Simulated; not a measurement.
C3H9F3NSi, doublet: at the start structure of a reaction step.

The input file, in.yaml:

```yaml
crystal:
  periodic: [false, false, false]
  atoms:
    - {symbol: H, position_ang: [1.738746, 0.817761, -0.268017]}
    - {symbol: C, position_ang: [1.426275, 0.068407, -1.009026]}
    - {symbol: N, position_ang: [0.026368, -0.258782, -0.905529]}
    - {symbol: C, position_ang: [-0.858242, 0.846928, -1.173123]}
    - {symbol: Si, position_ang: [-0.515113, -1.755395, -0.269361]}
    - {symbol: C, position_ang: [0.043150, 0.754255, 2.433333]}
    - {symbol: F, position_ang: [0.678444, 1.870434, 2.148483]}
    - {symbol: F, position_ang: [0.370140, 0.310335, 3.623771]}
    - {symbol: F, position_ang: [-1.255816, 0.905998, 2.318416]}
    - {symbol: H, position_ang: [1.658322, 0.472632, -2.003273]}
    - {symbol: H, position_ang: [2.040918, -0.822586, -0.862793]}
    - {symbol: H, position_ang: [-0.679341, 1.252529, -2.177836]}
    - {symbol: H, position_ang: [-0.728721, 1.672007, -0.458636]}
    - {symbol: H, position_ang: [-1.900371, 0.525286, -1.124679]}
    - {symbol: H, position_ang: [-1.896978, -1.990687, -0.764898]}
    - {symbol: H, position_ang: [-0.561632, -1.847046, 1.223916]}
    - {symbol: H, position_ang: [0.413852, -2.822175, -0.730549]}
basis:
  gaussian: {orbitals: def2-SVP}
magnetization: {spin_polarized: true, initial_magnetization: 1}
hamiltonian: {xc: pbe, dispersion: d4}
```

Run by:

```bash
dft run in.yaml --threads 4 --pin off --events-out ev --progress --plain --max-ram 66560MiB --backend cpu
```

Output of the program:

```
Functional definition: PBE
  name "PBE"
  cite "Perdew, Burke & Ernzerhof, Phys. Rev. Lett. 77, 3865 (1996) doi:10.1103/PhysRevLett.77.3865"
  parent pbe
  parameter kappa = 0.804
  parameter beta = 0.06672455060314922
  exchange = pbe_x(kappa = kappa, mu = beta*pi^2/3)
  correlation = pbe_c(beta = beta)
1808 factors; their error is unknown
mean field evaluation 1: about -20732.8663 eV, gradient 4.9e1 eV
mean field evaluation 2: about -20687.4082 eV, gradient 1.0e2 eV
mean field evaluation 4: about -20743.6791 eV, gradient 5.4e0 eV
mean field evaluation 8: about -20743.8291 eV, gradient 4.1e-1 eV
mean field evaluation 16: about -20743.7147 eV, gradient 1.9e-3 eV
mean field -20743.71470128 eV, -762.3174546772 hartree, gradient 2.4e-5 eV, S^2 0.751180; 1 other end points of the search recorded, 0 dependent functions left out
reference -20743.71473753 eV, -762.3174560093 hartree; 38, 37 occupied and 123, 124 virtual orbitals, 1808 factors
Total energy: -20744.07062999 eV, -762.3305348162 hartree
```

The lines “mean field evaluation” count trial sets of orbitals through the whole run, from several starts and some on an approximate energy, so they need not fall steadily or lie above the final value.

Time: 3.1 s of wall clock on 4 CPU threads of an AMD EPYC 7R13; the host was shared. Peak host memory: 0.75 GiB.
